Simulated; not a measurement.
The numbers below are computed, except where a source is named.
Species: Ra42+. Configuration: [Kr] 4d10 (the NIST ground configuration). Level of theory: scalar-relativistic Kohn-Sham, LB94 model potential, spin-polarised, spherical densities, finite nucleus; Fermi nuclear charge, rms radius 5.7211 fm (a radial shooting solver on a logarithmic mesh with Libxc functionals).

Normalised radial functions P(r) = r R(r), r in bohr:

r              4s       4d
0.002031   0.4221   0.0003
0.002982   0.5073   0.0010
0.004378   0.5735   0.0027
0.006428   0.5831   0.0073
0.009437   0.4797   0.0197
0.01374    0.2106   0.0507
0.02018   -0.2454   0.1263
0.02963   -0.7365   0.2911
0.04349   -0.8689   0.5941
0.06386   -0.2097   1.0034
0.093      0.9362   1.2313
0.1365     1.1581   0.7333
0.2005    -0.5292  -0.6876
0.2943    -2.0756  -1.8854
0.4321    -1.4377  -1.5391
0.6344    -0.3105  -0.4754
0.9239    -0.0168  -0.0443
1.356     -0.0001  -0.0007

4s: eigenvalue -2828.6 eV, 3 radial nodes at r = 0.0167, 0.0686, 0.182 bohr, <r> = 0.324 bohr, 90 % of the charge inside 0.460 bohr. 4d: eigenvalue -2223.4 eV, 1 radial node at r = 0.170 bohr, <r> = 0.342 bohr, 90 % of the charge inside 0.498 bohr.

Timing: the calculation behind this needed 0.32 s of wall time on one thread (processor not recorded).
